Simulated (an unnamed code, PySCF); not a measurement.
Torsion N1–Se2–O3–H6 in H3NOSe (SMILES N[Se]O); at each angle all else is relaxed with GFN2-xTB, and the levels are single points there.
Geometry at 270° (charge 0, multiplicity 1):
```xyz
6

N     -1.0056     0.0242    -0.0767
Se     0.4950    -0.4052     0.8792
O      1.6931    -0.2491    -0.4530
H     -1.7335    -0.6757    -0.0061
H     -1.3822     0.9333     0.1648
H      1.8036    -1.0854    -0.9140
```
Energies count from the point at 270°.

Cores are frozen in the correlated methods. Filled d and f shells under p-block atoms count as core. CBS(a, b) extrapolates the correlation energy as X⁻³ and adds the Hartree–Fock energy of set b. Rows in 6-31G* carry no dispersion term and start afresh at each structure (6-31G* with six Cartesian d functions); the Pople sets are all-electron and without relativity.

Run with the unnamed code (Gaussian orbitals); PySCF for 6-31G* rows, M06-2X, the dispersion terms. Each number belongs to the level named beside it.

Energies in meV.

```csv
dihedral (°),B3LYP/6-31G*,PBE0-D3(BJ)/def2-TZVPP,M06-2X/def2-TZVPP,"MP2/CBS(cc-pVTZ, cc-pVQZ) + ΔCCSD(T)/cc-pVTZ"
0,184.6,173.4,157.1,172.6
30,130.3,127.5,115.0,127.5
60,32.1,35.9,31.2,36.9
90,-0.3,0.0,0.1,0.0
120,83.1,68.4,66.7,66.3
150,219.5,180.3,173.3,177.9
180,285.3,233.1,222.9,230.6
210,219.3,180.6,173.7,178.1
240,83.2,68.6,66.9,66.4
270,0.0,0.0,0.0,0.0
300,32.5,36.0,31.2,37.1
330,130.4,127.5,114.9,127.4
```

The unnamed code is a program for electronic structure.
